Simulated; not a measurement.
Bond length: PBE against PBE0 for 12 species with N–H bonds (Å; each level at its own relaxed geometries; where no basis is named, def2-TZVP; DFT functionals carry a dispersion term only where D3 is named).

| species | quantity | PBE |
|---|---|---|
| C2H8AlN (SMILES [CH3][Al]([CH3])[NH2]), singlet | mean N–H bond | 1.016 |
| C2H7NSi (SMILES [H]/N=C\[SiH2]C), singlet | mean N–H bond | 1.035 |
| CH7NSi (SMILES NC[SiH3]), singlet | mean N–H bond | 1.022 |
| Ga2H3N, [Ga][NH][GaH2] (Cs), singlet | mean N–H bond | 1.025 |
| cyclotrisilazane, singlet | mean N–H bond | 1.018 |
| CH9NSi2 (SMILES N[SiH2]C[SiH3]), singlet | mean N–H bond | 1.017 |
| CH6AlN (SMILES C[NH][AlH2]), singlet | mean N–H bond | 1.019 |
| C2H9NSi (SMILES CCN[SiH3]), singlet | mean N–H bond | 1.018 |
| C2H11NSi2 (SMILES CC(N)([SiH3])[SiH3]), singlet | mean N–H bond | 1.025 |
| [H8N3Si3]+, singlet | mean N–H bond | 1.022 |
| CH6GaN, [CH3][GaH][NH2] (Cs), singlet | mean N–H bond | 1.015 |
| H3NSi3, N[Si]1=[Si]=[SiH]1 (Cs), singlet | mean N–H bond | 1.015 |

Task: In which direction, and by how much, should these PBE values differ from PBE0?

Result: Over these rows PBE lies above PBE0 in 12 and below it in 0. Mean signed difference +0.009 Å (median +0.009), mean absolute 0.009 Å. Range: +0.009 (C2H8AlN (SMILES [CH3][Al]([CH3])[NH2]), singlet) to +0.011 (C2H7NSi (SMILES [H]/N=C\[SiH2]C), singlet); nearest: C2H8AlN (SMILES [CH3][Al]([CH3])[NH2]), singlet; Ga2H3N, [Ga][NH][GaH2] (Cs), singlet; cyclotrisilazane, singlet; CH6AlN (SMILES C[NH][AlH2]), singlet; [H8N3Si3]+, singlet; CH6GaN, [CH3][GaH][NH2] (Cs), singlet; H3NSi3, N[Si]1=[Si]=[SiH]1 (Cs), singlet.

```
species                                               quantity    PBE   PBE0  PBE − PBE0
-----------------------------------------------  -------------  -----  -----  ----------
C2H8AlN (SMILES [CH3][Al]([CH3])[NH2]), singlet  mean N–H bond  1.016  1.007      +0.009
Ga2H3N, [Ga][NH][GaH2] (Cs), singlet             mean N–H bond  1.025  1.015      +0.009
cyclotrisilazane, singlet                        mean N–H bond  1.018  1.009      +0.009
CH6AlN (SMILES C[NH][AlH2]), singlet             mean N–H bond  1.019  1.010      +0.009
[H8N3Si3]+, singlet                              mean N–H bond  1.022  1.014      +0.009
CH6GaN, [CH3][GaH][NH2] (Cs), singlet            mean N–H bond  1.015  1.006      +0.009
H3NSi3, N[Si]1=[Si]=[SiH]1 (Cs), singlet         mean N–H bond  1.015  1.007      +0.009
CH7NSi (SMILES NC[SiH3]), singlet                mean N–H bond  1.022  1.012      +0.010
CH9NSi2 (SMILES N[SiH2]C[SiH3]), singlet         mean N–H bond  1.017  1.008      +0.010
C2H9NSi (SMILES CCN[SiH3]), singlet              mean N–H bond  1.018  1.009      +0.010
C2H11NSi2 (SMILES CC(N)([SiH3])[SiH3]), singlet  mean N–H bond  1.025  1.015      +0.010
C2H7NSi (SMILES [H]/N=C\[SiH2]C), singlet        mean N–H bond  1.035  1.023      +0.011
```

PBE0 is itself an approximate functional, so these are differences between two approximations. How the rows were picked: each rests on the lowest structure that PBE0 found for a species, here main-group singlets alone whose bonds of this kind lie within 0.06 Å of each other, and only if it has the bonds drawn (isomer and cluster sets apart). 29 such values of this class stand on points that pass the checks (modes over 15 cm⁻¹, clear bonding, no singlet with degenerate open orbitals and, where defined, T1 under 0.022 for singlets or 0.03 for open shells and <S²> within 0.1 of the pure value); species with a large T1 in CCSD(T) are not taken. For 28 of them PBE reaches like points (same bonds, angles within 12°, torsions within 30°, angle sums at three-coordinate atoms within 8°) that pass too; the other 1 are left out, so the spread may be understated. These 12, one a species, are a random draw from those not tabulated elsewhere. Differences are taken before rounding.
